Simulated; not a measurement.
Values are calculated unless marked as measured or tabulated.
Valence configurations of neutral mendelevium (all share [Rn]). Code: a radial shooting solver on a logarithmic mesh with Libxc functionals. Model: non-relativistic Kohn-Sham, PBE, spin-unpolarised, spherical densities, point nucleus; relativity is left out, which matters for an element this heavy. Order these by energy: 5f11 6d2 7s2; 5f13 7s1 7p1; 5f12.5 6d0.5 7s2; 5f10.5 6d2.5 7s2; 5f12 7s2 7p1; 5f13 7s2; 5f11 6d1 7s2 7p1; 5f11 6d2.5 7s1.5; 5f13 6d0.5 7s1.5; 5f13 7s1.5 7p0.5.

Answer. From the lowest, in eV above it: 5f13 7s2 0.000; 5f13 6d0.5 7s1.5 0.655; 5f13 7s1.5 7p0.5 1.022; 5f13 7s1 7p1 2.066; 5f12.5 6d0.5 7s2 6.930; 5f12 7s2 7p1 17.608; 5f11 6d2.5 7s1.5 34.111; 5f11 6d2 7s2 34.291; 5f11 6d1 7s2 7p1 38.071; 5f10.5 6d2.5 7s2 45.590. NIST lists [Rn] 5f13 7s2 as the ground configuration; this level of theory agrees among the configurations tried. The energies are those of spherical spin-averaged densities, not of single terms. Relativity is left out, which favours d and f over s occupation in heavy atoms.

Run times: 10 timed runs behind this took 0.13 to 0.16 s of wall time each (median 0.14 s), on one thread (processor not recorded).
